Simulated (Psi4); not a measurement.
A dimer, Cl6Si2 ··· C2H4 (SMILES Cl[Si](Cl)(Cl)[Si](Cl)(Cl)Cl and C=C); the first 8 atoms form monomer A.

```
14

Cl     2.0826    -0.4737    -1.5939
Si     1.1444    -0.1080     0.1843
Cl     1.8635     1.6235     0.9974
Cl     1.4772    -1.6614     1.4696
Si    -1.1444     0.1079    -0.1842
Cl    -1.4775     1.6661    -1.4638
Cl    -1.8623    -1.6208    -1.0042
Cl    -2.0835     0.4664     1.5950
C     -1.9451    -0.3171    -7.5801
C     -0.7644    -0.9011    -7.4410
H     -2.0471     0.6603    -8.0360
H     -2.8588    -0.7920    -7.2437
H      0.1493    -0.4261    -7.7773
H     -0.6623    -1.8784    -6.9850
```

Q: What interaction energy does SAPT0/jun-cc-pVDZ, frozen core (Psi4) give, and which attractive term is the largest?

A: Total -0.10 kcal/mol: electrostatics 0.00, exchange 0.00, induction 0.00, dispersion -0.10. The most attractive term is dispersion.
